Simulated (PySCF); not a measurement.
HCu, singlet, at a GFN2-xTB geometry (such geometries of metal compounds can be far from the true shape).

The PySCF input:
```python
from pyscf import gto, scf, dft, tdscf

mol = gto.Mole()
mol.atom = '''
    Cu   -0.000000   -0.000000   -0.047474
    H     0.000000    0.000000    1.376745
'''
mol.basis = '6-31g'
mol.charge = 0
mol.spin = 0
mol.verbose = 4
mol.build()

mf = dft.RKS(mol)
mf.xc = 'wb97x'
mf.kernel()
td = mf.TDA()
td.nstates = 5
td.kernel()
td.analyze()
```

Task: Give the number of basis functions at the level PySCF with WB97X/6-31G, TDA.

Result: 29

Task: Predict the lowest excitation energy found from WB97X/6-31G, TDA.

Result: 1.21 eV

Task: What is the computed nuclear repulsion energy (WB97X/6-31G, TDA)?

Result: 10.7751 Eh

Task: Predict the HOMO-LUMO gap from WB97X/6-31G, TDA.

Result: 8.08 eV

Task: Predict the excitation energies found from WB97X/6-31G, TDA.

Result: 1.21, 1.21, 1.58, 1.58, 2.75 eV

Task: Give the dipole moment at the level WB97X/6-31G, TDA.

Result: 2.88 D
